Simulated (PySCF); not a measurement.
C₂H₂N, doublet, at a GFN2-xTB geometry.

PySCF was given this input:
```python
from pyscf import gto, scf, dft

mol = gto.Mole()
mol.atom = '''
    C    -1.173721    0.034681    0.008561
    C     0.180106   -0.005322   -0.001314
    N     1.342186   -0.039659   -0.009789
    H    -1.689225    0.977460    0.039575
    H    -1.744385   -0.876005   -0.014531
'''
mol.basis = '6-31g'
mol.charge = 0
mol.spin = 1
mol.verbose = 5
mol.build()

mf = dft.ROKS(mol)
mf.xc = 'b3lyp'
mf.kernel()
```

### Question
What total energy does B3LYP/6-31G run with PySCF give?

### Answer
-3593.2816 eV

### Question
Predict the number of basis functions from B3LYP/6-31G.

### Answer
31

These values belong to the state on which the SCF converged, which isn't shown to be the lowest.
